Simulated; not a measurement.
A nudged elastic band was laid between two geometries of CH₆B₂S (10 atoms, charge 0, multiplicity 1).

Method: RKS r2SCAN/6-31G.

```yaml
movable_images: 5
climbing_image: yes
spring: 5.0 eV/Å²
optimiser: quadratic models (default)
start_path: through a guess of the saddle point
force_threshold: 0.05 eV/Å
iteration_limit: 60
end_points: relaxed
```

First end point:

```xyz
10
Properties=species:S:1:pos:R:3
B -0.792 1.257 -0.121
C -0.364 -0.016 0.682
B 1.028 -0.412 0.077
S 1.271 -1.737 -1.160
H -1.620 1.184 -0.986
H -0.264 2.312 0.088
H -0.171 0.268 1.730
H -1.099 -0.828 0.624
H 2.037 0.164 0.349
H -0.026 -2.191 -1.283
```

Last end point:

```xyz
10
Properties=species:S:1:pos:R:3
B -0.834 1.388 -0.035
C -0.500 0.070 0.738
B 0.715 -0.567 -0.017
S 0.446 -2.065 -1.039
H -1.805 1.463 -0.732
H -0.093 2.329 0.029
H -0.108 0.345 1.733
H -1.353 -0.611 0.828
H 1.812 -0.098 0.014
H 1.721 -2.255 -1.520
```

**Question.** What changes between the two ends?

**Answer.** No bond is made or broken. The dihedral H9–B3–S4–H10 goes from -179 to 1°.

**Question.** What energy profile does the band end with?

**Answer.** The run converged. The highest image is number 3 of 0 to 6, 0.78 eV above the first end and 0.77 eV above the last; the last end lies 0.01 eV above the first. A vibrational analysis at the climbing image gives 2 clearly imaginary modes (576i, 84i cm⁻¹): a point of higher order, so a lower path passes nearby. Limits of this set-up: no polarisation functions.

```json
{"image": "0", "path coordinate (Å)": "0.00", "energy (eV)": "0.00", "dihedral H9–B3–S4–H10 (°)": "-179"}
{"image": "1", "path coordinate (Å)": "0.73", "energy (eV)": "0.01", "dihedral H9–B3–S4–H10 (°)": "-177"}
{"image": "2", "path coordinate (Å)": "1.46", "energy (eV)": "0.32", "dihedral H9–B3–S4–H10 (°)": "-143"}
{"image": "3", "path coordinate (Å)": "2.20", "energy (eV)": "0.78", "dihedral H9–B3–S4–H10 (°)": "-91"}
{"image": "4", "path coordinate (Å)": "2.94", "energy (eV)": "0.36", "dihedral H9–B3–S4–H10 (°)": "-41"}
{"image": "5", "path coordinate (Å)": "3.68", "energy (eV)": "0.03", "dihedral H9–B3–S4–H10 (°)": "-3"}
{"image": "6", "path coordinate (Å)": "4.43", "energy (eV)": "0.01", "dihedral H9–B3–S4–H10 (°)": "1"}
```

**Question.** What is the geometry of the highest image?

**Answer.** 
```xyz
10
Properties=species:S:1:pos:R:3:forces:R:3
B -0.845 1.176 -0.145 0.00 0.00 0.00
C -0.325 0.074 0.847 0.00 0.00 0.00
B 0.935 -0.569 0.197 0.00 0.00 0.00
S 0.798 -2.149 -0.880 0.00 0.00 0.00
H -1.631 0.890 -1.003 0.00 0.00 0.00
H -0.431 2.298 -0.082 0.00 0.00 0.00
H -0.022 0.553 1.790 0.00 0.00 0.00
H -1.098 -0.693 0.986 0.00 0.00 0.00
H 2.028 -0.110 0.354 0.00 0.00 0.00
H 0.590 -1.468 -2.063 0.00 0.00 0.00
```

The run took 2.9 min on 1 CPU thread of a shared host.
